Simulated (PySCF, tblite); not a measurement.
Isomers of C9H12. Computed values, GFN2-xTB/tblite, gas phase, harmonic and unscaled. Against measured fundamentals such values can be off by several per cent, at times by over 20. One conformer each.

Electronic energies: PBE0/pcSseg-1 single points on the GFN2-xTB geometries (PySCF, gas phase).

```tsv
SMILES	electronic energy, lowest = 0 (kJ/mol)
C#C[C@]1(CC)CCC1=C	224.7
C1CC1[C@]12C[C@@H]3[C@H](C1)[C@@H]32	208.5
CC1=CC=CC=C(C)C1	0.0
C#CC1(C=C)CCCC1	164.5
```

Problem. How do GFN2-xTB zero-point energies change the relative energies?

Solution. 
| SMILES | ZPE (kJ/mol) | of it from modes above 1550 cm⁻¹ | electronic (kJ/mol) | with ZPE, lowest = 0 (kJ/mol) | lowest mode (cm⁻¹) | rings |
| --- | --- | --- | --- | --- | --- | --- |
| CC1=CC=CC=C(C)C1 | 471.3 | 245.8 | 0.0 | 0.0 | 110 | 1 |
| C#CC1(C=C)CCCC1 | 470.9 | 243.2 | 164.5 | 164.1 | 15 | 1 |
| C1CC1[C@]12C[C@@H]3[C@H](C1)[C@@H]32 | 479.8 | 219.5 | 208.5 | 217.0 | 63 | 4 |
| C#C[C@]1(CC)CCC1=C | 466.4 | 243.6 | 224.7 | 219.9 | 49 | 1 |

The zero-point energies span 13.4 kJ/mol, from `C#C[C@]1(CC)CCC1=C` to `C1CC1[C@]12C[C@@H]3[C@H](C1)[C@@H]32`. The order is unchanged.

Problem. And how do the electronic energies of GFN2-xTB itself compare?

Solution. `CC1=CC=CC=C(C)C1` 0.0; `C#CC1(C=C)CCCC1` 117.0; `C1CC1[C@]12C[C@@H]3[C@H](C1)[C@@H]32` 99.9; `C#C[C@]1(CC)CCC1=C` 159.5 kJ/mol, lowest = 0. Against the energies above, taken from the same isomer `CC1=CC=CC=C(C)C1`, the largest difference is 108.6 kJ/mol.

Problem. What do entropy and thermal enthalpy add at 298.15 K and 1 bar (rigid rotor, harmonic oscillator, one conformer each)?

Solution. 
| SMILES | point group | symmetry number | S (J/(mol K)) | H − H(0) (kJ/mol) | ZPE + H − H(0) − TS (kJ/mol) |
| --- | --- | --- | --- | --- | --- |
| CC1=CC=CC=C(C)C1 | Cs | 1 | 385.0 | 26.67 | 383.2 |
| C1CC1[C@]12C[C@@H]3[C@H](C1)[C@@H]32 | Cs | 1 | 356.5 | 21.94 | 395.4 |
| C#C[C@]1(CC)CCC1=C | C1 | 1 | 408.8 | 29.17 | 373.7 |

Not tabulated: `C#CC1(C=C)CCCC1` (lowest mode only 15 cm⁻¹).

Wall times with 21 atoms in the input, where recorded: PBE0/pcSseg-1 NMR shielding in PySCF (4 runs), 40 to 59 s each. They ran on one thread of Arm Neoverse V1 (where recorded). Some hosts were shared with other jobs.
